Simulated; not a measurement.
Computed order of ionisation of moscovium. At each step one electron was removed from each of the four highest sub-shells of the ion before, moves of one valence electron (up to charge 6) and the configuration listed by NIST were tried, and the lowest configuration was kept. Calculated with a radial shooting solver on a logarithmic mesh with Libxc functionals: scalar-relativistic Kohn-Sham, BLYP, spin-polarised, spherical densities, finite nucleus; Fermi nuclear charge, rms radius of each element as measured or else 0.836 A^(1/3) + 0.57 fm. Open shells are filled with parallel spins first.

| species | lowest configuration found | margin to the next tried (eV) | IE (eV) |
|---|---|---|---|
| Mc | [Rn] 5f14 6d10 7s2 7p3 | 14.547 | 7.687 |
| Mc+ | [Rn] 5f14 6d10 7s2 7p2 | 14.094 | 14.554 |
| Mc2+ | [Rn] 5f14 6d10 7s2 7p1 | 15.331 | 22.026 |
| Mc3+ | [Rn] 5f14 6d10 7s2 | 16.773 | 48.358 |
| Mc4+ | [Rn] 5f14 6d10 7s1 | 5.676 | 60.129 |
| Mc5+ | [Rn] 5f14 6d10 | 6.153 | 79.504 |
| Mc6+ | [Rn] 5f14 6d9 | 7.438 | 94.506 |
| Mc7+ | [Rn] 5f14 6d8 | 68.057 | 109.97 |
| Mc8+ | [Rn] 5f14 6d7 | 69.380 | 125.86 |
| Mc9+ | [Rn] 5f14 6d6 | 70.737 | 142.18 |
| Mc10+ | [Rn] 5f14 6d5 | 72.087 | 163.40 |
| Mc11+ | [Rn] 5f14 6d4 | 68.929 | 180.89 |
| Mc12+ | [Rn] 5f14 6d3 | 70.857 | 198.69 |
| Mc13+ | [Rn] 5f14 6d2 | 72.893 | 216.78 |

Open shells are spherical and high-spin; term and fine-structure splittings are not resolved. Spin-orbit splitting is averaged out at the scalar-relativistic level.

Run times: 15 timed runs behind this took 0.45 to 5.5 s of wall time each (median 0.48 s), on one thread (processor not recorded).
